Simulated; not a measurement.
All-electron atom: Fm47+ in [Kr] 4d10 4f7 (the NIST ground configuration).

All-electron calculation, non-relativistic Kohn-Sham, LB94 model potential, spin-polarised, spherical densities, point nucleus; open shells are filled with parallel spins first (spin-orbit coupling, left out, can overturn this in heavy ions); relativity is left out, which matters for an element this heavy. Program: a radial shooting solver on a logarithmic mesh with Libxc functionals.

Energy parts (eV):
part                   energy
kinetic             814643.05
electron-nucleus  -1817630.20
Hartree             200209.75
(The LB94 potential has no energy functional, so no total or exchange-correlation energy is given.)

Orbitals (lengths in bohr, moments of r in powers of bohr; r(max) is where P^2 peaks; r(90%) holds 90 % of the orbital's charge):
\begin{tabular}{lrrrrr}
orbital & occ. & eigenvalue (eV) & r(max) & <1/r> & r(90%) \\ \hline
1s down & 1 & -121756.1 & 0.01004 & 99.48 & 0.0268 \\
1s up & 1 & -121756.1 & 0.01004 & 99.48 & 0.0268 \\
2s down & 1 & -23172.51 & 0.05415 & 23.68 & 0.0963 \\
2s up & 1 & -23171.85 & 0.05415 & 23.68 & 0.0963 \\
2p down & 3 & -22555.40 & 0.04185 & 23.75 & 0.0854 \\
2p up & 3 & -22554.92 & 0.04185 & 23.75 & 0.0854 \\
3s up & 1 & -7474.916 & 0.1452 & 9.458 & 0.225 \\
3s down & 1 & -7469.944 & 0.1451 & 9.470 & 0.224 \\
3p up & 3 & -7169.403 & 0.1358 & 9.430 & 0.217 \\
3p down & 3 & -7165.456 & 0.1357 & 9.441 & 0.217 \\
3d up & 5 & -6598.630 & 0.1053 & 9.381 & 0.194 \\
3d down & 5 & -6596.883 & 0.1053 & 9.388 & 0.194 \\
4s up & 1 & -3264.012 & 0.3060 & 4.557 & 0.443 \\
4s down & 1 & -3249.632 & 0.3063 & 4.543 & 0.443 \\
4p up & 3 & -3118.666 & 0.3010 & 4.504 & 0.442 \\
4p down & 3 & -3104.000 & 0.3013 & 4.491 & 0.443 \\
4d up & 5 & -2850.807 & 0.2852 & 4.403 & 0.435 \\
4d down & 5 & -2835.537 & 0.2854 & 4.392 & 0.436 \\
4f up & 7 & -2493.719 & 0.2315 & 4.243 & 0.407 \\
4f down & 0 & -2478.885 & 0.2309 & 4.244 & 0.408 \\
\end{tabular}

The highest occupied level is 4f up at -2493.7 eV. The electron density at the nucleus is 7.234e+05 e/bohr^3. Spin moment in Bohr magnetons: 7. For comparison, the ionisation energy in NIST's Atomic Spectra Database is 2390 eV (theoretical). In exact Kohn-Sham theory the highest level is minus the ionisation energy, but local and semilocal functionals leave it too shallow, through self-interaction and a potential that decays too fast; potentials with the right tail come closer. The spin density at the nucleus is -2.74 e/bohr^3 (1s 0.08, 2s 1.05, 3s -22.91, 4s 19.05). Summed over all electrons, <r^2> = 2.901 bohr^2, which gives a Langevin (diamagnetic) susceptibility term of -2.3 x 10^-6 cm^3/mol.

Cost: the calculation behind this took 0.15 s (wall time) on one thread (processor not recorded).
